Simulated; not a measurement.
The input (input.yaml):

```yaml
crystal:
  periodic: [false, false, false]
  atoms:
    - { symbol: C, position_ang: [0.581764, 0.112353, 1.98015] }
    - { symbol: C, position_ang: [0.722009, 0.334614, 0.386583] }
    - { symbol: C, position_ang: [0.737323, -1.071782, -0.434215] }
    - { symbol: C, position_ang: [-0.183851, -0.697001, -1.675135] }
    - { symbol: Si, position_ang: [-0.749788, 0.882823, -0.681338] }
    - { symbol: O, position_ang: [-2.400501, 0.786884, -0.137185] }
    - { symbol: H, position_ang: [1.236592, -0.703362, 2.403883] }
    - { symbol: H, position_ang: [-0.447072, -0.161222, 2.33179] }
    - { symbol: H, position_ang: [0.808087, 1.109989, 2.449193] }
    - { symbol: H, position_ang: [1.606602, 0.954313, 0.184314] }
    - { symbol: H, position_ang: [0.261348, -1.921792, 0.185135] }
    - { symbol: H, position_ang: [1.748178, -1.47173, -0.629563] }
    - { symbol: H, position_ang: [0.242587, -0.517182, -2.660404] }
    - { symbol: H, position_ang: [-1.00548, -1.419479, -1.819881] }
    - { symbol: H, position_ang: [-0.463437, 2.192877, -1.188921] }
    - { symbol: H, position_ang: [-2.51348, 1.80644, 0.0217] }
basis:
  gaussian: { orbitals: STO-3G }
hamiltonian:
  xc: blyp
md:
  timestep: 0.5
  n_steps: 216
  ensemble: nvt_nose_hoover
  temperature: 100.0
  initial_velocities: maxwell_boltzmann
  seed: 637522
```

Run as:

```bash
$ dft run input.yaml --threads 1 --pin off --max-ram 2048MiB --backend cpu --events-out ev --progress --plain --runs-dir out
```

Hardware: 1 thread of Arm Neoverse V1 (shared host).

Question: Roughly how long does this run take, and how much memory?

Answer: 13 min, with a peak of 0.1 GiB, for 217 ionic steps.
